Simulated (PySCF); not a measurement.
The aim was a calculation of C3H10BFN2 (SMILES CNB(F)N(C)C), singlet, at a GFN2-xTB geometry with CASSCF(10,8)/STO-3G in PySCF.

Input for PySCF:
```python
from pyscf import gto, scf, mcscf
import numpy

mol = gto.M(
    atom='''
B     0.071231   -0.345830    0.021022
F     0.593917   -1.311515    0.813626
N    -0.411186   -0.746670   -1.235225
C    -0.397526   -2.096560   -1.752425
H    -0.812646   -0.083228   -1.875788
H     0.191158   -2.157206   -2.673064
H    -1.413076   -2.444611   -1.965311
H     0.047955   -2.752384   -1.008989
N     0.058720    0.968296    0.526304
C     0.578407    1.293492    1.836312
C    -0.452225    2.128618   -0.160650
H     1.396194    2.017885    1.755039
H    -0.207121    1.730646    2.462386
H     0.951098    0.393561    2.315631
H    -1.262588    2.589476    0.415826
H     0.338618    2.876338   -0.290591
H    -0.835682    1.857627   -1.139860
''',
    basis='sto-3g',
    charge=0,
    spin=0,
    verbose=4,
)

mf = scf.RHF(mol)
mf.kernel()
mc = mcscf.CASSCF(mf, 8, 11)
mc.fix_spin_(ss=0.0)
mc.kernel()
occ = numpy.linalg.eigvalsh(mc.fcisolver.make_rdm1(mc.ci, mc.ncas, mc.nelecas))[::-1]
ss = mc.fcisolver.spin_square(mc.ci, mc.ncas, mc.nelecas)[0]
print('natural occupations', occ.round(4), ' <S^2>', round(ss, 4))
```

Output, abridged:

```
******** <class 'pyscf.scf.hf.RHF'> ********
method = RHF
initial guess = minao
damping factor = 0
level_shift factor = 0
DIIS = <class 'pyscf.scf.diis.CDIIS'>
diis_start_cycle = 1
diis_space = 8
diis_damp = 0
SCF conv_tol = 1e-09
SCF conv_tol_grad = None
SCF max_cycles = 50
direct_scf = True
direct_scf_tol = 1e-13
Set gradient conv threshold to 3.16228e-05
Initial guess from minao.
init E= -349.38671312331
  HOMO = -0.196064734467982  LUMO = 0.262618810090098  gap/eV = 12.48141
cycle= 1 E= -347.990050771739  delta_E=  1.4  |g|= 0.469  |ddm|= 4.94
  HOMO = -0.240976981672546  LUMO = 0.420867560293265  gap/eV = 18.00971
cycle= 2 E= -348.075677706144  delta_E= -0.0856  |g|= 0.104  |ddm|= 0.78
  HOMO = -0.265203554332965  LUMO = 0.418356482503128  gap/eV = 18.60062
cycle= 3 E= -348.079664136908  delta_E= -0.00399  |g|= 0.0267  |ddm|= 0.16
  HOMO = -0.267350574150589  LUMO = 0.411002167686514  gap/eV = 18.45892
cycle= 4 E= -348.080018996563  delta_E= -0.000355  |g|= 0.00405  |ddm|= 0.0573
  HOMO = -0.268345945691089  LUMO = 0.411608219618167  gap/eV = 18.50250
cycle= 5 E= -348.080029284397  delta_E= -1.03e-05  |g|= 0.00128  |ddm|= 0.00863
  HOMO = -0.268051360466782  LUMO = 0.411839247395425  gap/eV = 18.50077
cycle= 6 E= -348.080030365645  delta_E= -1.08e-06  |g|= 0.000293  |ddm|= 0.00303
  HOMO = -0.268179272285746  LUMO = 0.411724646149891  gap/eV = 18.50113
cycle= 7 E= -348.080030420888  delta_E= -5.52e-08  |g|= 4.84e-05  |ddm|= 0.000707
  HOMO = -0.268168783076072  LUMO = 0.411737501369741  gap/eV = 18.50119
cycle= 8 E= -348.080030422724  delta_E= -1.84e-09  |g|= 9.67e-06  |ddm|= 0.000133
  HOMO = -0.26816812136434  LUMO = 0.411738580253471  gap/eV = 18.50120
cycle= 9 E= -348.080030422785  delta_E= -6.04e-11  |g|= 2.85e-06  |ddm|= 2.13e-05
  HOMO = -0.268167747057682  LUMO = 0.411738778110447  gap/eV = 18.50120
Extra cycle  E= -348.080030422787  delta_E= -2.16e-12  |g|= 1.11e-06  |ddm|= 5.28e-06
converged SCF energy = -348.080030422787
Traceback (most recent call last):
  File "input.py", line 34, in <module>
  File "site-packages/pyscf/mcscf/mc1step.py", line 870, in kernel
  File "site-packages/pyscf/mcscf/casci.py", line 875, in check_sanity
  File "site-packages/pyscf/mcscf/casci.py", line 825, in ncore
AssertionError
```

Question: Find the mistake and give the fix.

Answer: The active electrons leave an odd number for the core. The run stops with an error: `AssertionError`. Mend: 10 active electrons.
```diff
 mf.kernel()
-mc = mcscf.CASSCF(mf, 8, 11)
+mc = mcscf.CASSCF(mf, 8, 10)
 mc.fix_spin_(ss=0.0)
```
The mended run converges to -348.13424 Eh.
